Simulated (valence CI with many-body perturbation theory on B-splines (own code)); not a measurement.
# Db XXXIII in brief

Method: valence CI with perturbative core correlation (CI+MBPT): five valence electrons over a frozen Dirac-Fock core [Xe] 4f14, a basis of 7 s, 7 p, 8 d, 6 f, 4 g, 1 h functions for each j, with the one-electron correlation potential Σ1, the two-electron term Σ2, the three-electron term Σ3, Breit, model QED; selected CI, second order for the rest, scaled by the run's own slope (own B-spline code, finite nucleus).

No measured spectrum was set against this ion. As an estimate, large intervals hold to a few tenths of a per cent, small ones and those within an open d or f shell to about a per cent. Among the levels kept, up to 280 cm⁻¹ of a level comes from second order outside the variational space, and about a tenth of that is noise between levels of different J, which matters for small intervals. Only levels of the ground parity were solved; by the run's estimate the other parity begins above the list, which can be wrong where configurations are misplaced.

Levels are named by their leading jj configuration (3d3/2^4 stands for four electrons in 3d with j = 3/2), which in mixed levels can hold well under half, so a name can repeat and another be missing.

Rates and lifetimes use the calculated energies. Strong lines usually hold to 10 to 20 %, long lifetimes can be off by a factor of two.

What is the ground level?

(5d3/2^4 5d5/2) J=5/2, composition 26 % 5d⁵ ²D + 24 % 5d⁵ ⁴P + 19 % 5d⁵ ²F, g = 1.261.

How well does LS coupling describe the low levels?

Among the lowest 20 levels the leading LS term, summed over configurations, holds 49 % on average. For single configurations the figures are 49 % in LS and 98 % in jj coupling. Terms mix most in the J = 5/2 level at 0.000 eV, where the leading one holds 26 %.

What is the ionisation energy?

1023.5 eV; NIST lists 1022 ± 4 eV (theoretical).

Time and hardware: the calculation behind this took 3.2 min of wall time on one thread of Arm Neoverse V1. The host was shared with other jobs, which can slow a run.
